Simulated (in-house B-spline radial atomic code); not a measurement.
Configurations of the nobelium ion No⁵⁺, with energies counted from [Rn] 5f11. Method: Dirac-Hartree-Fock, average of configuration, Fermi nucleus of rms radius 5.89892 fm. Calculated with a B-spline radial code for spherical atoms. Energies include first-order Breit, QED and recoil terms.

Occupations are held fixed; configurations that lie above the ionisation limit could autoionise.

| configuration | E - E(ref) (eV) | highest orbital | its <r> (bohr) |
| --- | --- | --- | --- |
| [Rn] 5f10 6d1 | 23.67 | 6d5/2 | 1.918 |
| [Xe] 4f14 5d10 5f11 6s2 6p5 7s1 | 43.322 | 7s1/2 | 2.519 |
| [Rn] 5f10 8p1 | 55.286 | 8p3/2 | 5.2 |
| [Rn] 5f10 5g1 | 59.368 | 5g7/2 | 4.439 |
| [Rn] 5f10 7g1 | 69.009 | 7g7/2 | 10.25 |
| [Xe] 4f14 5d9 5f11 6s2 6p6 8g1 | 226.32 | 8g7/2 | 13.92 |
| [Xe] 4f14 5d9 5f11 6s2 6p6 9g1 | 227.96 | 9g7/2 | 18.1 |

Q: Order these further configurations by energy, lowest first.
A. [Rn] 5f10 10p1
B. [Xe] 4f14 5d9 5f11 6s2 6p6 8s1
C. [Xe] 4f14 5d10 5f11 6s2 6p5 10d1
D. [Xe] 4f14 5d10 5f11 6s2 6p5 9d1
E. [Xe] 4f14 5d9 5f11 6s2 6p6 7g1

A: A (67.804 eV), D (81.13 eV), C (84.461 eV), B (205.63 eV), E (223.93 eV).

Q: How far above the reference does [Xe] 4f14 5d10 5f11 6s2 6p5 7d1 lie?

A: 65.309 eV; its least bound orbital is 7d5/2 with <r> = 3.966 bohr.

Q: How far above the reference does [Xe] 4f14 5d10 5f11 6s2 6p5 7g1 lie?

A: 83.725 eV; its least bound orbital is 7g7/2 with <r> = 10.27 bohr.

Q: How far above the reference does [Xe] 4f14 5d9 5f11 6s2 6p6 7p1 lie?

A: 193.58 eV; its least bound orbital is 7p3/2 with <r> = 3.109 bohr.

Timing: 16 timed runs behind this took 1.5 to 2.1 s of wall time each (median 1.8 s), on one thread (processor not recorded).
